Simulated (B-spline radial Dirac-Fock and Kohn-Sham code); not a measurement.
Model: multi-electron Dirac-Fock with separately optimised hole states, Breit and Lamb-shift corrections added in first order. Program: a radial B-spline solver. Free atoms and ions in their tabulated ground configurations, energies from the vacuum level.

Q: Order these levels by binding energy, lowest first.
A. Cf⁴⁺ 1s
B. Ta⁷⁺ 1s
C. Pb²⁺ 1s
D. Yb³⁺ 1s
E. Pu 1s
F. Os⁶⁺ 1s

A: D (61365.1 eV), B (67530.6 eV), F (73964.0 eV), C (88025.0 eV), E (121784.0 eV), A (134990.3 eV).

Q: Order these levels by binding energy, lowest first.
A. Si⁺ 2p3/2
B. Tm⁵⁺ 4d5/2
C. Lu³⁺ 4d3/2
D. Hs⁷⁺ 6p1/2
E. Ac³⁺ 5d3/2
F. Pr⁷⁺ 5s

A: E (114.8 eV), A (118.9 eV), F (131.6 eV), D (167.6 eV), C (244.5 eV), B (261.7 eV).

Values without a named source are computed, but for edge energies of neutral atoms, which are taken from tables.
